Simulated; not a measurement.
`P[SiH]1CS1` + `[F][AlH][F]` → `[F][AlH][PH2]` + `F[SiH]1CS1`  (redistribution)

Computed with an electronic-structure code on PBE0-D4/def2-TZVP structures; ΔE is electronic, products minus reactants. CBS: MP2 limit from def2 TZ/QZ plus the TZ coupled-cluster correction, frozen cores. This one scheme is used for every species. DFT in def2-TZVPP. B3LYP here is the variant with VWN-RPA as its local correlation; programs differ in this. HSE06 is defined as in plane-wave codes. Each species was taken in one conformer, which may not be the lowest.

```
             level  ΔE (kJ/mol)  difference from CCSD(T)/CBS
       LDA (SPW92)         30.0                         -5.0
            PBE-D4         34.5                         -0.5
         revPBE-D4         38.1                          3.1
           BLYP-D4         36.4                          1.4
         r2SCAN-D4         31.6                         -3.4
            B97M-V         28.4                         -6.6
        r2SCANh-D4         31.6                         -3.4
        r2SCAN0-D4         31.5                         -3.5
          HSE06-D4         33.1                         -1.9
          BHLYP-D4         31.6                         -3.4
      CAM-B3LYP-D4         31.2                         -3.8
           ωB97M-V         30.4                         -4.6
            B2PLYP         32.6                         -2.4
          PBE-QIDH         33.8                         -1.2
               PBE         31.1                         -3.9
              BLYP         29.6                         -5.4
            r2SCAN         30.6                         -4.4
              PBE0         30.1                         -4.9
             B3LYP         28.7                         -6.3
           r2SCANh         30.4                         -4.6
             HSE06         30.1                         -4.9
             BHLYP         26.9                         -8.1
         CAM-B3LYP         27.8                         -7.2
           LC-ωPBE         31.0                         -4.0
RPA@PBE/def2-TZVPP         32.6                         -2.4
       HF/def2-SVP         33.3                         -1.7
      MP2/def2-SVP         50.2                         15.2
     CCSD/def2-SVP         45.3                         10.3
  CCSD(T)/def2-SVP         46.5                         11.5
     HF/def2-TZVPP         22.2                        -12.8
    MP2/def2-TZVPP         40.2                          5.2
SCS-MP2/def2-TZVPP         36.9                          1.9
   CCSD/def2-TZVPP         32.4                         -2.6
CCSD(T)/def2-TZVPP         34.3                         -0.7
     HF/def2-QZVPP         23.1                        -11.9
    MP2/def2-QZVPP         40.9                          5.9
SCS-MP2/def2-QZVPP         37.5                          2.5
      HF/CBS(def2)         23.3                        -11.7
     MP2/CBS(def2)         40.8                          5.8
    CCSD/CBS(def2)         33.0                         -2.0
       CCSD(T)/CBS         35.0                            0
```

Largest T1 diagnostic among the species: 0.014.

In def2-TZVPP, CCSD(T) changes the Hartree–Fock value by +12.1 kJ/mol (the triples alone add +2.0 kJ/mol) and MP2 changes it by +17.9 kJ/mol. At CCSD(T), def2-SVP lies +11.5 kJ/mol from the extrapolated value and def2-TZVPP −0.7 kJ/mol.

CCSD(T)/CBS has its own doubt, a few kJ/mol and more with outer-core shells, so smaller differences from it don't rank the levels.

Wall-clock times of runs on species here (4 to 9 atoms): CCSD(T)/def2-SVP single point (4 runs), 0.7 to 3.8 s each on 2 threads; PBE-D4/def2-TZVPP single point (4 runs), 1.4 to 4.4 s each on 2 threads; LC-wPBE/def2-TZVPP single point (4 runs), 1.5 to 4.8 s each on 2 threads; r2SCAN0-D4/def2-TZVPP single point (4 runs), 2.4 to 11 s each on 2 threads; CCSD(T)/def2-QZVPP single point, 11 s on one NVIDIA H100 GPU, with 2 threads; PBE0-D4/def2-TZVP vibrational analysis (4 runs), 21 s to 3.3 min each on 2 threads. They ran on various Arm Neoverse and Intel Xeon processors (where recorded). Some hosts and some GPUs were shared with other jobs. The program was a development build.
